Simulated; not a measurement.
Harmonic frequencies (cm⁻¹) at PBE0-D4/def2-TZVP from the program: 50, 124, 182, 200, 331, 432, 476, 538, 603, 604, 837, 916, 1018, 1062, 1082, 1086, 1161, 1220, 1319, 1368, 1414, 1427, 1460, 1478, 1793, 3057, 3119, 3120, 3169, 3227.

Each molecule was computed in one conformer, which needn't be the lowest.

Q: Which molecule is it?
A. `C/C=C(\F)C(F)F`
B. `C/C(F)=C/C(F)F`
C. `FC/C=C/C(F)F`
D. `OC(F)(C(F)F)C(F)F`

A: B.

Wall-clock times of runs on species here: PBE0-D4/def2-TZVP vibrational analysis (4 runs), 85 s to 4.5 min each. They ran on 4 to 5 threads of various AMD EPYC, Arm Neoverse and Intel Xeon processors, plus one NVIDIA H100 GPU for one of the runs. Shared hosts and GPUs; development build.
